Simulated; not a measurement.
The numbers below are computed, except where a source is named.
All-electron atom: Ts in [Rn] 5f14 6d10 7s2 7p5 (a chosen configuration; the ground configuration is not known).

Level of theory: non-relativistic Kohn-Sham, r2SCAN, spin-polarised, spherical densities, point nucleus; open shells are filled with parallel spins first (spin-orbit coupling, left out, can overturn this in heavy ions); meta-GGA in the generalised Kohn-Sham scheme; relativity is left out, which matters for an element this heavy (a radial shooting solver on a logarithmic mesh with Libxc functionals).

Energy parts (eV):
| part | energy |
|---|---|
| total | -1235570.53 |
| kinetic | 1235380.00 |
| electron-nucleus | -2924031.20 |
| Hartree | 470584.05 |
| exchange-correlation | -17503.37 |

Orbitals (lengths in bohr, moments of r in powers of bohr; r(90%) holds 90 % of the orbital's charge):
\begin{tabular}{lrrr}
orbital & occ. & eigenvalue (eV) & r(90%) \\ \hline
1s up & 1 & -165618.7 & 0.0229 \\
1s down & 1 & -165618.7 & 0.0229 \\
2s up & 1 & -30227.84 & 0.0819 \\
2s down & 1 & -30227.84 & 0.0819 \\
2p up & 3 & -29462.45 & 0.0725 \\
2p down & 3 & -29462.44 & 0.0725 \\
3s up & 1 & -8301.908 & 0.190 \\
3s down & 1 & -8301.906 & 0.190 \\
3p up & 3 & -7908.588 & 0.183 \\
3p down & 3 & -7908.582 & 0.183 \\
3d up & 5 & -7173.686 & 0.163 \\
3d down & 5 & -7173.678 & 0.163 \\
4s up & 1 & -2427.516 & 0.380 \\
4s down & 1 & -2427.508 & 0.380 \\
4p up & 3 & -2230.716 & 0.379 \\
4p down & 3 & -2230.706 & 0.379 \\
4d up & 5 & -1860.672 & 0.374 \\
4d down & 5 & -1860.661 & 0.374 \\
4f up & 7 & -1339.574 & 0.352 \\
4f down & 7 & -1339.564 & 0.352 \\
5s up & 1 & -641.8225 & 0.723 \\
5s down & 1 & -641.7993 & 0.723 \\
5p up & 3 & -552.7191 & 0.742 \\
5p down & 3 & -552.6947 & 0.742 \\
5d up & 5 & -389.6861 & 0.786 \\
5d down & 5 & -389.6592 & 0.786 \\
5f up & 7 & -177.1966 & 0.892 \\
5f down & 7 & -177.1624 & 0.892 \\
6s up & 1 & -126.0567 & 1.46 \\
6s down & 1 & -126.0042 & 1.46 \\
6p up & 3 & -93.8570 & 1.56 \\
6p down & 3 & -93.8140 & 1.56 \\
6d up & 5 & -40.4310 & 1.90 \\
6d down & 5 & -40.3546 & 1.89 \\
7s up & 1 & -14.1027 & 3.57 \\
7s down & 1 & -13.4126 & 3.59 \\
7p up & 3 & -6.9284 & 4.29 \\
7p down & 2 & -6.2670 & 4.35 \\
\end{tabular}

The highest occupied level is 7p down at -6.267 eV. Summed over all electrons, <r^2> = 107.4 bohr^2, which gives a Langevin (diamagnetic) susceptibility term of -85.1 x 10^-6 cm^3/mol. The electron density at the nucleus is 1.165e+06 e/bohr^3. The density falls to 0.001 e/bohr^3 at r = 4.98 bohr. Virial ratio -V/T = 2.00015. The spin density at the nucleus is -0.0987 e/bohr^3 (1s -0.0644, 2s 0.0099, 3s 0.0294, 4s 0.0219, 5s 0.0514, 6s 0.2864, 7s -0.4334).

The run behind this took 0.28 s (wall time) on one thread (processor not recorded).
